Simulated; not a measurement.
Harmonic frequencies (cm⁻¹) at PBE0-D4/def2-TZVP from the program: 114, 360, 391, 431, 595, 1911.

Question: Which molecule is it?
A. `[O][InH][Cl]`•
B. `[CH2]N`•
C. `F[B]S`•
D. `N#[C][GeH][Cl]`•

Answer: A.

Wall-clock times of runs on species here: PBE0-D4/def2-TZVP vibrational analysis (4 runs), 26 to 62 s each. They ran on 2 to 4 threads of AMD EPYC 7R13 or Intel Xeon at 2.6 GHz (where recorded). Some shared hosts; development build.
